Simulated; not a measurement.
All-electron atom: the rutherfordium ion Rf3+ in [Rn] 5f14 7p1 (not the ground configuration). Method: Dirac Kohn-Sham, PBE, spin-unpolarised, spherical densities, point nucleus; open shells fill j = l - 1/2 first; computed with a radial shooting solver on a logarithmic mesh with Libxc functionals.

Radial electron density D(r) = 4 pi r^2 rho(r):

r (bohr),D(r) (e/bohr)
0.0004831,20.74
0.0006653,30.26
0.0009163,43.51
0.001262,61.31
0.001724,83.43
0.002374,110.3
0.003269,138.6
0.004502,162.8
0.0062,175.4
0.008538,171.5
0.01176,156.6
0.01619,150.8
0.02212,171.5
0.03046,203.0
0.04195,198.9
0.05777,170.9
0.07956,189.7
0.1096,202.6
0.1509,147.5
0.2078,150.0
0.2839,140.4
0.3909,71.19
0.5384,59.05
0.7414,46.92
1.021,26.24
1.406,12.26
1.936,3.624
2.667,0.8925
3.643,0.3354
5.017,0.06359
6.909,0.002817

D(r) has 5 maxima, at r = 0.00672, 0.0349, 0.0995, 0.238, 0.543 bohr, and minima at 0.0151, 0.0611, 0.173, 0.489 bohr, inside which lie 2.16, 10.67, 30.34, 63.99 electrons.

Time and hardware: the run behind this took 0.18 s (wall time) on one thread (processor not recorded).
